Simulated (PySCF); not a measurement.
A spin–spin coupling run with PySCF 2.14 (density fitting, non-relativistic, gas phase) on `COC(C(OC)=O)=O`, C4H6O4:

```
$ OMP_NUM_THREADS=1 python probes_run.py task.json out

{"job": {"kind": "j", "xc": "B3LYP", "basis": "pcJ-1"}, "charge": 0, "multiplicity": 1}
C     -2.963631    -0.139635    -0.162637
O     -1.624471    -0.064487    -0.622109
C     -0.695679    -0.034721     0.319874
O     -0.898873    -0.067003     1.500716
C      0.696268     0.050481    -0.318925
O      0.898779     0.104785    -1.499035
O      1.626614     0.053112     0.622259
C      2.965746     0.124077     0.161961
H     -3.201976     0.718536     0.482776
H     -3.595827    -0.133518    -1.057230
H     -3.124640    -1.062602     0.414085
H      3.599341     0.094774     1.055169
H      3.194821    -0.724315    -0.499716
H      3.134859     1.055979    -0.397611
```

Hardware: 1 thread of an Intel Xeon Platinum 8488C, shared host. The job also computes field gradients.

(1) How large is the calculation?

(2) How long does it take, and how much memory does it need?

(3) And these other runs on the same molecule and hardware: GIAO shielding at KT3/pcSseg-1; GIAO shielding at PBE0/pcSseg-1?

## Answers

(1) 62 electrons, 276 basis functions and 982 auxiliary functions.

(2) 48 s of wall time, with 14 SCF cycles; peak memory 1.3 GiB. Times on a shared host scatter by some tens of per cent.

(3) KT3/pcSseg-1: 166 functions, 28 s; PBE0/pcSseg-1: 166 functions, 21 s.
